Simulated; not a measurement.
Input:

Input:
```yaml
crystal:
  periodic: [false, false, false]
  atoms:
    - {symbol: Ga, position_ang: [-0.30294375, -0.14672427, -0.24381653]}
    - {symbol: O, position_ang: [1.04322386, 0.40060262, 0.81135595]}
    - {symbol: H, position_ang: [1.04546530, 1.34363154, 1.06746482]}
basis:
  gaussian:
    orbitals: def2-TZVPD
hamiltonian:
  xc: {name: r2SCANh}
total_charge: 1
magnetization: {spin_polarized: true, initial_magnetization: 1}
output: {forces: true}
```

Question: What final total energy does it print?

Answer: -2000.33485 Eh (r2SCANh/def2-TZVPD). The basis has 103 functions.
